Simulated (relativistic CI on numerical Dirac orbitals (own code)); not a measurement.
# Forbidden transitions in Ts CX

These numbers are calculated, not measured: Dirac-Coulomb-Breit CI, orbitals from a KLI potential per configuration, model QED (radiative potential, 1s self-energy scaled to tabulated hydrogen-like ionisation energies up to Z = 110 and extrapolated), unscaled Slater integrals (own radial code, finite nucleus).

Configurations in the expansion (outside the closed core 1s2): 2s²2p⁴, 2s2p⁵, 2p⁶, 2s²2p³3s, 2s²2p³3p, 2s²2p³3d, 2p⁵3s, 2s2p⁴3s, 2s²2p³4s, 2p⁵3p, 2s²2p²3s², 2s²2p³4p, 2p⁵3d, 2s2p⁴3p, 2s²2p³4d, 2s²2p³4f. Levels of other configurations are missing.

```csv
λ vac (Å),Lower,Upper,Type,A (s⁻¹),log gf
0.3203,2s²2p⁴ ³P2 [1],2s²2p³3p ⁵P3 [75],E2,1.14e+13,-2.91
0.3686,2s²2p⁴ ³P2 [1],2s²2p³4f ³F3 [49],E2,8.12e+13,-1.94
0.3687,2s²2p⁴ ³P2 [1],2s²2p³4f ³F4 [47],E2,1.35e+14,-1.60
0.3700,2s²2p⁴ ¹S0 [2],2s²2p³4f ¹D2 [50],E2,7.46e+13,-2.12
0.3752,2s²2p⁴ ³P2 [1],2s²2p³4p ³D3 [31],E2,7.51e+12,-2.95
0.5068,2s²2p⁴ ³P2 [1],2s²2p³3p ³P0 [14],E2,4.48e+13,-2.76
0.5091,2s²2p⁴ ³P2 [1],2s²2p³3p ³P1 [12],E2,1.77e+13,-2.69
0.5092,2s²2p⁴ ³P2 [1],2s²2p³3p ³D3 [11],E2,1.77e+13,-2.32
0.5106,2s²2p⁴ ¹S0 [2],2s²2p³3p ³P2 [13],E2,8.90e+12,-2.76
0.6103,2s²2p⁴ ¹D2 [4],2s²2p³3p ³P2 [61],E2,1.07e+13,-2.52
0.6139,2s²2p⁴ ³P2 [1],2s²2p³3p ³P1 [10],E2,1.56e+13,-2.58
0.6140,2s²2p⁴ ³P2 [1],2s²2p³3p ³D2 [9],E2,2.17e+13,-2.21
0.6146,2s²2p⁴ ³P1 [3],2s²2p³3p ³F2 [58],E2,1.28e+13,-2.44
0.6147,2s²2p⁴ ¹D2 [4],2s²2p³3p ³F3 [59],E2,1.84e+13,-2.14
0.8524,2s²2p⁴ ³P1 [3],2s²2p⁴ ³P0 [23],M1,4.29e+13,-2.33
0.8633,2s²2p³3p ³D3 [11],2s²2p³3p ⁵P3 [75],M1,1.75e+13,-1.86
0.8633,2s²2p⁴ ³P2 [1],2s²2p⁴ ¹D2 [4],M1,1.04e+13,-2.24
0.8637,2s²2p⁴ ³P2 [1],2s²2p⁴ ³P1 [3],M1,1.75e+13,-2.23
0.8638,2s²2p³3s ³P°2 [7],2s²2p³3s ⁵S°2 [51],M1,1.76e+13,-2.01
0.8649,2s²2p³3p ³D2 [9],2s²2p³3p ³F2 [58],M1,1.45e+13,-2.09
```

Terms are leading LS components. Brackets give the number of a level in order of energy, since labels repeat. The list gives strong lines, with weight on those to low levels, among the lowest 187 of 291 levels, so that lines to higher ones, which can be the strongest, are missing. Levels whose partners in the same complex of configurations lie outside the list can be far off, and so can their lines. Rates are taken at the computed energies, electric ones in the length gauge.

At this charge energies of transitions that change n are usually good to better than 1 %, and those within a shell (Δn = 0) to a few per cent.

LS names give the leading component of a level, which can be under half, so a name can repeat, a term be missing and a line seem to break the LS rules.

Timing: the run behind this took 2 s on one thread (processor not recorded).
